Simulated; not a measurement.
One composition, many first guesses: H9NSi3, drawn as N[SiH2][SiH2][SiH3]. Multiplicity 1 throughout.

Atoms are numbered as in this geometry, which each start damages in one way:

```xyz
13

N      2.7183     0.3924     0.1956
Si     1.0770     0.5737    -0.4918
Si    -0.3490    -0.7187     0.6384
Si    -2.3923    -0.4768    -0.2265
H      3.3386     1.0459    -0.3323
H      2.6741     0.7461     1.1773
H      0.6506     1.9770    -0.3869
H      1.0874     0.1670    -1.9047
H      0.0692    -2.1239     0.5286
H     -0.3616    -0.3146     2.0520
H     -3.3404    -1.3242     0.5117
H     -2.8011     0.9315    -0.1198
H     -2.3709    -0.8754    -1.6416
```
Charge 0, spin multiplicity 1.

The numbers are results of PBE0/def2-TZVP, restricted as run, not measurements.

```tsv
	start	first stationary point	final structure	point group	ΔE (kcal/mol)
A	positions of N1 and Si4 exchanged	minimum of the loosely bound pieces	complex of H6Si3 + H3N (closest contact N···H 3.0 Å), N.[SiH2]1[SiH2][SiH2]1	Cs	37.6
B	all coordinates scaled by 1.20	minimum	same bonds	C1	0.0
C	all coordinates scaled by 0.85	minimum	same bonds	C1	0.0
D	positions of N1 and Si3 exchanged	minimum	lost N–H, N–H, Si–Si, Si–H …; formed N–Si, N–H, N–H, Si–H … (bonds: 2 H–N, 7 H–Si, 2 N–Si, 1 Si–Si)	C1	36.2
E	bond Si2-H8 stretched by 0.5 A	minimum	same bonds	C1	0.0
```

ΔE is the electronic energy of the final structure above the lowest one found. Bonds are judged by distance (1.2 times the sum of covalent radii, 1.32 for bridging hydrogen, 1.5 where pieces are held stiffly; atoms across a flat four-ring of two O, N, S or halogen bridges, and doubly bridged s-block atoms, are not joined). A few starts can't show that the lowest structure is among them.
A: Distances between the pieces and their soft modes are only loosely converged.
